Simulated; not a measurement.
The numbers below are computed, except where a source is named.
All-electron atom: Sn7+ in [Kr] 4d7. Level of theory: scalar-relativistic Kohn-Sham, r2SCAN, spin-polarised, spherical densities, finite nucleus; open shells are filled with parallel spins first (spin-orbit coupling, left out, can overturn this in heavy ions); meta-GGA in the generalised Kohn-Sham scheme; Fermi nuclear charge, rms radius 4.6519 fm (a radial shooting solver on a logarithmic mesh with Libxc functionals).

Unscreened Slater integrals over Kohn-Sham orbitals (cm^-1). They are taken over the spin-up orbitals. Empty in this configuration: 5s.

integral    value
F0(4d,4d)  202290
F2(4d,4d)  103980
F4(4d,4d)   69496
F0(4d,4p)  214620
F2(4d,4p)  110450
G1(4d,4p)  140420
G3(4d,4p)   87503
F0(4d,4s)  220330
G2(4d,4s)  107380
F0(4d,5s)  134660
G2(4d,5s)   18804
F0(4p,4p)  229790
F2(4p,4p)  121530
F0(4p,4s)  236910
G1(4p,4s)  161990
F0(4p,5s)  137740
G1(4p,5s)   12197
F0(4s,4s)  244890
F0(4s,5s)  139120
G0(4s,5s)  8501.0
F0(5s,5s)  112690

Derived for the open shells (J is the average intra-shell exchange parameter used in DFT+U). 4d: Racah B = F2/49 - 5 F4/441 = 1334 cm^-1, C = 35 F4/441 = 5516 cm^-1, C/B = 4.13, F4/F2 = 0.668, J = (F2 + F4)/14 = 12390 cm^-1.

Cost: the run behind this needed 0.26 s on one thread (processor not recorded).
